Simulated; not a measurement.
Question: Successive ionisation energies (eV) of one element, from differences of total energies of ions in their ground configurations, starting at charge 0: 5.382, 13.031, 17.887, 31.042, 45.453, 76.326, 89.321, 102.66, 116.32, 130.26, 144.48, 191.19, 207.95, 296.13, 321.67, 347.69, 374.15, 401.06, 428.39, 456.12, 484.25, 512.75. Calculated with a radial shooting solver on a logarithmic mesh with Libxc functionals: scalar-relativistic Kohn-Sham, PBE, spin-unpolarised, spherical densities, point nucleus. Which element is it?

Answer: Protactinium (Z = 91). The first species listed is Pa in [Rn] 5f2 6d1 7s2, the last Pa21+ in [Xe] 4f14 5d2.

Run times: 23 timed runs behind this took 0.16 to 3.4 s of wall time each (median 0.18 s), on one thread (processor not recorded).
